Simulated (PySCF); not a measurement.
# The 35-electron isoelectronic series, non-relativistic

Calculated with PySCF 2.14 from differences of total energies of unrestricted determinants, without spin-orbit coupling. Each ion has its own even-tempered basis scaled to its charge (18s12p8d4f4g for the first); frozen: [Ne]. Ionisation energies in eV, correlation energies of the ion in mhartree.

```json
{"ion": "Yb³⁵⁺", "configuration": "[Ar] 3d10 4s2 4p5 (2P)", "UHF": "1547.6", "LDA": "1550.6", "PBE": "1549.9", "PBE0": "1549.8", "r2SCAN": "1549.8", "MP2 (outer shells)": "1549.1", "E_corr MP2": "-1210.5", "NIST (with spin-orbit, Breit and QED)": "1564 ± 5 (t)"}
{"ion": "Hf³⁷⁺", "configuration": "[Ar] 3d10 4s2 4p5 (2P)", "UHF": "1699.5", "LDA": "1702.6", "PBE": "1701.9", "PBE0": "1701.8", "r2SCAN": "1701.8", "MP2 (outer shells)": "1701.1", "E_corr MP2": "-1212.9", "NIST (with spin-orbit, Breit and QED)": "1719 ± 4 (t)"}
{"ion": "W³⁹⁺", "configuration": "[Ar] 3d10 4s2 4p5 (2P)", "UHF": "1858.3", "LDA": "1861.5", "PBE": "1860.7", "PBE0": "1860.6", "r2SCAN": "1860.7", "MP2 (outer shells)": "1859.9", "E_corr MP2": "-1219.3", "NIST (with spin-orbit, Breit and QED)": "1882.9 ± 2 (s)"}
{"ion": "Os⁴¹⁺", "configuration": "[Ar] 3d10 4s2 4p5 (2P)", "UHF": "2023.9", "LDA": "2027.2", "PBE": "2026.4", "PBE0": "2026.3", "r2SCAN": "2026.3", "MP2 (outer shells)": "2025.5", "E_corr MP2": "-1222.2", "NIST (with spin-orbit, Breit and QED)": "2052 ± 4 (t)"}
{"ion": "Pt⁴³⁺", "configuration": "[Ar] 3d10 4s2 4p5 (2P)", "UHF": "2196.3", "LDA": "2199.7", "PBE": "2198.9", "PBE0": "2198.7", "r2SCAN": "2198.8", "MP2 (outer shells)": "2198.0", "E_corr MP2": "-1228.0", "NIST (with spin-orbit, Breit and QED)": "2228 ± 4 (t)"}
{"ion": "Hg⁴⁵⁺", "configuration": "[Ar] 3d10 4s2 4p5 (2P)", "UHF": "2375.7", "LDA": "2379.1", "PBE": "2378.3", "PBE0": "2378.2", "r2SCAN": "2378.2", "MP2 (outer shells)": "2377.3", "E_corr MP2": "-1231.4", "NIST (with spin-orbit, Breit and QED)": "2412 ± 4 (t)"}
{"ion": "Pb⁴⁷⁺", "configuration": "[Ar] 3d10 4s2 4p5 (2P)", "UHF": "2561.8", "LDA": "2565.3", "PBE": "2564.4", "PBE0": "2564.3", "r2SCAN": "2564.3", "MP2 (outer shells)": "2563.4", "E_corr MP2": "-1235.5", "NIST (with spin-orbit, Breit and QED)": "2605 ± 4 (t)"}
{"ion": "Bi⁴⁸⁺", "configuration": "[Ar] 3d10 4s2 4p5 (2P)", "UHF": "2657.4", "LDA": "2661.0", "PBE": "2660.1", "PBE0": "2660.0", "r2SCAN": "2660.0", "MP2 (outer shells)": "2659.1", "E_corr MP2": "n/a", "NIST (with spin-orbit, Breit and QED)": "2703 ± 4 (t)"}
{"ion": "Po⁴⁹⁺", "configuration": "[Ar] 3d10 4s2 4p5 (2P)", "UHF": "2754.9", "LDA": "2758.4", "PBE": "2757.6", "PBE0": "2757.4", "r2SCAN": "2757.4", "MP2 (outer shells)": "2756.5", "E_corr MP2": "-1239.8", "NIST (with spin-orbit, Breit and QED)": "2803 ± 4 (t)"}
{"ion": "Rn⁵¹⁺", "configuration": "[Ar] 3d10 4s2 4p5 (2P)", "UHF": "2954.6", "LDA": "2958.2", "PBE": "2957.4", "PBE0": "2957.2", "r2SCAN": "2957.2", "MP2 (outer shells)": "2956.2", "E_corr MP2": "-1244.7", "NIST (with spin-orbit, Breit and QED)": "3010 ± 4 (t)"}
```

Each ion has its own basis, so a series isn't perfectly smooth.

NIST values marked (s) are semi-empirical, (t) theoretical. Open shells are high-spin determinants of the terms that Hund's rules give.

All relativistic terms are absent from the calculated values; where these lie close to NIST, scalar and spin-orbit shifts of opposite sign can cancel.
